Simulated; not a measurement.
Reactions of `FBO[SiH3]`.

Gas-phase electronic energies from the program, PBE0-D4/def2-TZVP geometries. CBS: MP2 limit from def2 TZ/QZ plus the TZ coupled-cluster correction, frozen cores. This one scheme is used for every species. Functionals use def2-TZVPP. def2 core potentials past Kr. For As, Ge, Sb outer-core shells are correlated without core-valence functions, which leaves a few kJ/mol of doubt a bond. Scalar relativity is left out up to krypton. Each species was taken in one conformer, which may not be the lowest.

```
                                                reaction  HF/CBS(def2) (kJ/mol)  ωB97X-V (kJ/mol)  PBE-D4 (kJ/mol)
       `FBO[SiH3]` + `CNB(F)S` → `FB(S)O[SiH3]` + `CNBF`                     -3                -5               -7
`FBO[SiH3]` + disiloxane → `BF` + `[SiH3]O[SiH2]O[SiH3]`                     19                24               31
                     `FBO[SiH3]` + H₂ → `BO[SiH3]` + H–F                    139               140              140
   `FBO[SiH3]` + `OCC[AsH2]` → `FB[AsH2]` + `OCCO[SiH3]`                    188               176              170
   `FBO[SiH3]` + `CC(=N)Cl` → `C/C(Cl)=N\[SiH3]` + `OBF`                     67                53               42
                     `FBO[SiH3]` + H–F → `FBF` + silanol                    -16               -13              -12
         `FBO[SiH3]` + `OBOCO` → `OB(F)O[SiH3]` + `COBO`                   -186              -176             -173
`FBO[SiH3]` + `C[NH][GeH3]` → `C[N]([GeH3])BF` + silanol                     24                 7                2
   `FBO[SiH3]` + `C[SiH2]BO` → `C[SiH2]BO[SiH3]` + `OBF`                      6                 6                5
  `FBO[SiH3]` + `O[BH][SbH2]` → `[SiH3][SbH2]` + `OBOBF`                    -60               -61              -70
```

**Question.** Give the CCSD(T)/CBS values in the same order. (An estimate is asked.)

**Answer.** The calculation gave: -5, 20, 135, 183, 54, -7, -182, 4, 5, -59 kJ/mol.

Largest T1 diagnostic: 0.015, for `O[BH][SbH2]`.

Wall times of runs on species here (2 to 14 atoms): PBE-D4/def2-TZVPP single point (28 runs), 0.1 to 5.5 s each; wB97X-V/def2-TZVPP single point (28 runs), 0.15 to 18 s each; PBE0-D4/def2-TZVP relaxation (28 runs), 0.15 s to 2.2 min each; PBE0-D4/def2-TZVP vibrational analysis (24 runs), 0.15 s to 4.2 min each. They ran on 2 to 4 threads of various AMD EPYC, Arm Neoverse and Intel Xeon processors (where recorded). Some hosts were shared with other jobs. The program was a development build.
